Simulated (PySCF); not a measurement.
# A survey of ¹⁷O NMR shifts

Computational details: PBE0/pcSseg-1 with gauge-including orbitals, GFN2-xTB geometry, in PySCF 2.14 (equivalent nuclei averaged, no relativistic terms, one conformer, no solvent).

Shieldings were converted by a linear fit to measured shifts: ¹⁷O: δ = 266.70 − 0.911σ (rms 10.7 ppm, 155 shifts, 12.2 ppm with the 3 outliers that the fit left out vs liquid water, solution or neat liquid). Occasional misses reach two or three times the rms, and more in compound classes unlike the fitted ones.

**Question.** Give the ¹⁷O shifts of `OC1CCCC1`, `C=C[P@@](=O)(O)C[SiH3]`.

**Answer.** 
```csv
compound,environment,δ (ppm)
OC1CCCC1,alcohol oxygen,25.6
[CH2:1]=[CH:2][P@@:3](=[O:4])([OH:5])[CH2:6][SiH3:7],O4: P=O oxygen,88.3
[CH2:1]=[CH:2][P@@:3](=[O:4])([OH:5])[CH2:6][SiH3:7],"O5: oxygen bonded to P, H",70.9
```

**Question.** Match the shifts 590.5, 487.3, 66.5, 30.8 ppm to `C=CC(C)(C)O`, `CCCCC=O`, `Oc1ccc(O)cc1`, `CCC[C@@H](CC)C(=O)Cl`.

**Answer.** 590.5: CCCCC=O (aldehyde oxygen); 487.3: CCC[C@@H](CC)C(=O)Cl (carbonyl oxygen); 66.5: Oc1ccc(O)cc1 (phenol-type oxygen); 30.8: C=CC(C)(C)O (alcohol oxygen).

Timing: 6 timed runs behind this (PBE0/pcSseg-1 NMR shielding; inputs of 14 to 22 atoms) needed 15 to 66 s of wall time each (median 38 s), on one thread of AMD EPYC or Arm Neoverse N1 (where recorded). Some hosts were shared with other jobs, which can slow a run.
